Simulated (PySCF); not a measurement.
**Finite-field polarisability of Ru⁺ (ruthenium, charge +1)**

[Kr] 4d7, high-spin 4F determinant. All numbers are calculated (PySCF 2.14, scalar relativity by spin-free X2C-1e, in x2c-TZVPPall with one added diffuse shell each of s, p, d, f type (9s7p7d3f1g, 95 functions)). Frozen: [Kr]. Energy changes in a uniform field (μhartree):

```
axis  F (au)        HF       MP2      CCSD   CCSD(T)
   x  0.0039  -101.842  -110.417  -109.797  -112.188
   x  0.0078  -407.613  -442.017  -439.535  -449.134
   y  0.0039  -101.842  -110.417  -109.797  -112.188
   y  0.0078  -407.613  -442.017  -439.535  -449.134
   z  0.0039  -101.857  -110.441  -109.823  -112.216
   z  0.0078  -407.869  -442.396  -439.938  -449.585
```

(1) Derive α along x at CCSD(T) from the two fields.

(2) And the mean polarisability at each level?

Results:

(1) With ΔE = −αF²/2 − γF⁴/24, α = −(16 ΔE(F) − ΔE(2F))/(6F²) = 14.75 bohr³.

(2) HF 13.39, MP2 14.52, CCSD 14.43, CCSD(T) 14.75 bohr³.
